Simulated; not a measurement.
# What each rung costs, and what it gives

Saddle point of CH8ClNSi, closed shell (CH₅ClSi ([CH3][SiH2][Cl]) + NH₃ → SiNH₄Cl ([NH2][SiH2][Cl]) + CH₄; bonds formed: Si1–N7, C2–H6; bonds broken: Si1–C2, H6–N7), PBE0-D4/def2-TZVP structure:

```
12
angstrom
Si -0.8646 0.2856 -0.3577
C 0.5157 -1.1377 0.6133
H -0.9358 0.2127 -1.8344
H -1.5972 1.1986 0.5495
Cl -2.3300 -1.2960 -0.1100
H 0.8183 0.0445 0.2101
N 0.6868 1.3512 -0.3680
H -0.0713 -1.2952 1.5158
H 1.5778 -1.1329 0.9062
H 0.3743 -1.9556 -0.0895
H 1.1193 1.5541 -1.2584
H 0.7066 2.1707 0.2231
```

Barriers are electronic and count from the start structure reached by relaxing down the imaginary mode.

Program: an electronic-structure code. Basis: as named in each row. Cores are frozen in the correlated methods. B3LYP uses VWN-RPA correlation. Extrapolation: Hartree–Fock as exp(−7.88 √X), correlation as X^−2.97.

Times are rough, for one single point on 4 threads of a shared host (Arm Neoverse V2).

The estimate by CCSD(T) at an estimated basis limit (MP2 extrapolated from triple and quadruple zeta, plus CCSD(T) − MP2 in triple zeta) is 244.9 kJ/mol.

```
      method       basis  time (s)  barrier (kJ/mol)  method less estimate
          HF      STO-3G   under 1             437.8                 192.9
      PBE-D4      STO-3G   under 1             255.3                  10.4
       SPW92    def2-SVP   under 1             181.8                 -63.1
    B3LYP-D4       6-31G   under 1             257.1                  12.2
      PBE-D4    def2-SVP   under 1             214.2                 -30.6
     PBE0-D4    def2-SVP   under 1             232.6                 -12.3
       SPW92  def2-TZVPP         1             181.0                 -63.9
      PBE-D4  def2-TZVPP         2             212.2                 -32.7
     BLYP-D4  def2-TZVPP         2             232.4                 -12.5
    B3LYP-D4  def2-TZVPP         2             243.3                  -1.6
    BHLYP-D4  def2-TZVPP         2             262.9                  18.0
CAM-B3LYP-D4  def2-TZVPP         3             246.5                   1.6
     PBE0-D4  def2-TZVPP         3             227.9                 -17.0
     CCSD(T)    def2-SVP         3             271.0                  26.2
   r2SCAN-D4  def2-TZVPP         4             224.6                 -20.3
     wB97M-V    def2-SVP         4             244.9                   0.0
  r2SCAN0-D4  def2-TZVPP         4             235.1                  -9.8
  RPA on PBE  def2-TZVPP         4             249.4                   4.6
      B2PLYP  def2-TZVPP         5             247.9                   3.0
    PBE-QIDH  def2-TZVPP         5             239.4                  -5.4
     wB97X-V  def2-TZVPP         6             245.6                   0.7
     wB97M-V  def2-TZVPP         8             242.0                  -2.9
      B97M-V  def2-TZVPP         8             243.8                  -1.1
         MP2  def2-QZVPP        20             237.4                  -7.5
     CCSD(T)  def2-TZVPP       110             249.8                   4.9
```

All methods are single points on the PBE0-D4 structures.

No T1 diagnostic of these runs exceeds 0.010.

Labels in which every atom is bracketed show which atoms are joined, not bond orders.
